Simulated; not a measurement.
Correlation energies from several functionals, in hartree. Species: Ag [Kr] 4d10 5s1; Be2+ [He]; Rb [Kr] 5s1; Pa88+ [He] 2s1; In+ [Kr] 4d10 5s2. All-electron calculation, non-relativistic Kohn-Sham, LDA (Slater exchange, Perdew-Wang correlation), spin-polarised, spherical densities, point nucleus. Program: a radial shooting solver on a logarithmic mesh with Libxc functionals. Every spin shell is full or empty, so the densities are truly spherical. Functionals are evaluated on that one density, not self-consistently.

functional       Ag       Be2+       Rb      Pa88+      In+
PW92        -4.4411   -0.14967  -3.3448   -0.41201  -4.6149
PZ          -4.4386   -0.14894  -3.3428   -0.41288  -4.6132
PBE         -2.4714  -0.045606  -1.7976  -0.058680  -2.5672
PBEsol      -2.7997  -0.058176  -2.0546  -0.077976  -2.9071
P86         -2.8005  -0.048015  -2.0484   -0.35884  -2.9105
PW91        -2.6694  -0.053028  -1.9498  -0.099919  -2.7745
revTPSS     -2.5033  -0.049158  -1.8268  -0.059064  -2.6012
r2SCAN      -2.4910  -0.041486  -1.8146  -0.063803  -2.5860
Tao-Mo      -2.3852  -0.031651  -1.7182  -0.041687  -2.4805

Timing: 5 timed runs behind this needed 0.06 to 0.23 s of wall time each (median 0.21 s), on one thread (processor not recorded).
